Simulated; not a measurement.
Reaction (ligand exchange at the Sn–N bond): `O=C=[N][SnH3]` + `[AlH2][SH]` → `[AlH2][S][SnH3]` + `N=C=O`

Calculated with an electronic-structure code (gas phase, PBE0-D4/def2-TZVP geometries, no zero-point term in ΔE). CCSD(T)/CBS adds triple-zeta CCSD(T) − MP2 to the extrapolated MP2 energy (def2 sets, frozen cores). This one scheme is used for every species. Elements past krypton have def2 core potentials. For Sn outer-core shells are correlated without core-valence functions, which leaves a few kJ/mol of doubt a bond. One conformer a species, not always the lowest.

```
          species  CCSD(T)/CBS(def2) energy (Eh)
  `O=C=[N][SnH3]`                     -383.74858
     `[AlH2][SH]`                     -641.61836
`[AlH2][S][SnH3]`                     -856.85532
          `N=C=O`                     -168.51995
```

(1) Work out ΔE.

Largest T1 diagnostic among the species: 0.018.

Answers

(1) ΔE = (-856.85532) + (-168.51995) − (-383.74858) − (-641.61836) = -0.00833 Eh = -5.2 kcal/mol.

In def2-TZVPP, CCSD(T) changes the Hartree–Fock value by −2.8 kcal/mol (the triples alone add −0.7 kcal/mol) and MP2 changes it by −3.4 kcal/mol. The D4 term adds −1.1 kcal/mol with B3LYP and −0.6 kcal/mol with PBE0; it sums over pairs of atoms, weighted by their polarisabilities, and B3LYP, whose exchange is more repulsive, gets the larger term. At CCSD(T), def2-SVP lies +1.8 kcal/mol from the extrapolated value and def2-TZVPP +1.6 kcal/mol.

B3LYP here is the variant with VWN-RPA as its local correlation; programs differ in this.

Wall times of runs on species here (4 to 8 atoms): CCSD(T)/def2-SVP single point (4 runs), 0.5 to 3.5 s each; PBE0-D4/def2-TZVPP single point (4 runs), 1.1 to 4.5 s each; CCSD(T)/def2-TZVPP single point (4 runs), 3.2 to 96 s each; PBE0-D4/def2-TZVP vibrational analysis (4 runs), 16 s to 2.3 min each. They ran on 2 to 4 threads of Arm Neoverse V1 or Arm Neoverse V2 (where recorded). Some hosts were shared, so the times are rough. The program was a development build.
